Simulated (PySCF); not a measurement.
Intended: H$_{2}$O$_{2}$Zn (SMILES [OH][Zn][OH]), singlet, geometry from GFN2-xTB (such geometries of metal compounds can be far from the true shape), R2SCAN/6-31G (PySCF).

Here is a job for PySCF.
```python
from pyscf import gto, scf, dft

mol = gto.Mole()
mol.atom = '''
Zn
O  1 1.708015
H  2 0.954807 1 123.453919
O  1 1.708015 2 144.148352 3 -180.000000
H  4 0.954807 1 123.453920 2 -180.000000
'''
mol.basis = '6-31g'
mol.verbose = 3
mol.spin = 1
mol.build()

mf = dft.RKS(mol)
mf.xc = 'r2scan'
mf.kernel()
```

The log (banner, timings and long lists left out):

```
Traceback (most recent call last):
  File "input.py", line 14, in <module>
  File "site-packages/pyscf/gto/mole.py", line 2604, in build
  File "site-packages/pyscf/gto/mole.py", line 2392, in nelec
RuntimeError: Electron number 48 and spin 1 are not consistent
Note mol.spin = 2S = Nalpha - Nbeta, not 2S+1
```

Question: Why isn't this the intended calculation, and what should change?

Answer: spin was given the multiplicity 2S+1, but PySCF reads 2S. The run stops with an error: `RuntimeError: Electron number 48 and spin 1 are not consistent`. Mend: spin=0.
```diff
 mol.basis = '6-31g'
-mol.spin = 1
 mol.build()
```
The mended run converges to -1930.59835 Eh.
